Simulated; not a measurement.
`N/C(F)=N/CF` + `O[SiH2]O` → `O[SiH2]OCF` + `N=C(N)F`  (substitution at a C–N bond)

Gas-phase electronic energies from the program, PBE0-D4/def2-TZVP geometries. CBS: MP2 limit from def2 TZ/QZ plus the TZ coupled-cluster correction, frozen cores. DFT in def2-TZVPP. B3LYP here is the variant with VWN-RPA as its local correlation; programs differ in this. One conformer a species, not always the lowest.

Question: Is it downhill or uphill in electronic energy at CCSD(T)/CBS, and by how much? (Estimate.)

Answer: The calculation gave: Uphill: ΔE = +6.1 kJ/mol.

Question: What do these levels give: PBE0-D4, B3LYP-D4, MP2/def2-TZVPP, HF/def2-QZVPP, MP2/def2-QZVPP, MP2/CBS(def2)? (An estimate is asked.)

Answer: Computed: PBE0-D4 6.5, B3LYP-D4 3.1, MP2/def2-TZVPP 7.9, HF/def2-QZVPP -2.8, MP2/def2-QZVPP 9.0, MP2/CBS(def2) 9.8 kJ/mol.

Largest T1 diagnostic among the species: 0.013.

In def2-TZVPP, CCSD(T) changes the Hartree–Fock value by +7.0 kJ/mol (the triples alone add +0.9 kJ/mol) and MP2 changes it by +10.7 kJ/mol.

Wall-clock times of runs on species here (7 to 10 atoms): PBE0-D4/def2-TZVPP single point (4 runs), 0.9 to 3.9 s each; CCSD(T)/def2-TZVPP single point (4 runs), 11 s to 3.5 min each. They ran on 2 to 4 threads of various Arm Neoverse processors. The hosts were shared, so the times are rough. The program was a development build.
